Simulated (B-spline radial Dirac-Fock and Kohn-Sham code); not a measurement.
**What relativity does to the binding energies of Pa⁸⁶⁺**

System: Pa⁸⁶⁺, [He] 2s2 2p1.

Both columns are ΔSCF binding energies of the configuration average from a radial finite-basis atomic code: non-relativistic Hartree-Fock with a point nucleus, and Dirac-Fock with a finite nucleus and the Coulomb interaction alone, averaged over the two j levels with weights 2j+1.

| shell | Hartree-Fock (eV) | Dirac-Fock (eV) | shift (eV) | shift (%) |
| --- | --- | --- | --- | --- |
| 1s | 109585.3 | 124983.2 | +15397.90 | +14.05 |
| 2s | 26465.2 | 31183.4 | +4718.18 | +17.83 |
| 2p | 26301.3 | 28254.3 | +1953.00 | +7.43 |

Relativity binds 1s, 2s, 2p more strongly, among those listed most of all 2s in relative terms.

Values without a named source are computed, but for edge energies of neutral atoms, which are taken from tables.
